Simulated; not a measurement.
Gas-phase electronic energies from the program, PBE0-D4/def2-TZVP geometries. CCSD(T)/CBS is the MP2 limit (def2-TZVPP, def2-QZVPP) plus CCSD(T) − MP2 in def2-TZVPP, frozen cores. Functionals use def2-TZVPP. For Ge outer-core shells are correlated without core-valence functions, which leaves a few kJ/mol of doubt a bond. Scalar relativity is left out up to krypton. One conformer a species, not always the lowest.

Consider the formal exchange of groups at a B–O bond: `BO[SiH2][GeH3]` + `C=C1O[SiH2]1` → `B/C=C1\O[SiH2]1` + `O[SiH2][GeH3]`.

```tsv
level	ΔE (kJ/mol)	difference from CCSD(T)/CBS
ωB97X-V	99.6	-1.1
ωB97M-V	99.5	-1.2
B2PLYP	98.5	-2.2
PBE	88.1	-12.6
r2SCAN	93.4	-7.3
HF/def2-TZVPP	106.8	6.1
MP2/def2-TZVPP	97.6	-3.1
SCS-MP2/def2-TZVPP	101.4	0.7
CCSD/def2-TZVPP	103.2	2.5
CCSD(T)/def2-TZVPP	101.3	0.6
HF/def2-QZVPP	107.8	7.1
MP2/def2-QZVPP	97.5	-3.2
SCS-MP2/def2-QZVPP	101.3	0.6
HF/CBS(def2)	107.9	7.2
MP2/CBS(def2)	96.9	-3.8
CCSD/CBS(def2)	102.5	1.8
CCSD(T)/CBS	100.7	0
```

Largest T1 diagnostic among the species: 0.016.

In def2-TZVPP, CCSD(T) changes the Hartree–Fock value by −5.5 kJ/mol (the triples alone add −1.9 kJ/mol) and MP2 changes it by −9.2 kJ/mol. From PBE to PBE0 (25 % exact exchange), in def2-TZVPP and without D4, ΔE moves by +3.1 kJ/mol.

CCSD(T)/CBS has its own doubt, a few kJ/mol and more with outer-core shells, so smaller differences from it don't rank the levels.

Wall-clock times of runs on species here (8 to 11 atoms): PBE0-D4/def2-TZVPP single point (4 runs), 2.8 to 7 s each on 2 to 4 threads; PBE0-D4/def2-TZVP vibrational analysis (3 runs), 96 s to 3.3 min each on 2 threads. They ran on Arm Neoverse V1 or Arm Neoverse V2 (where recorded). Some hosts were shared, so the times are rough. The program was a development build.
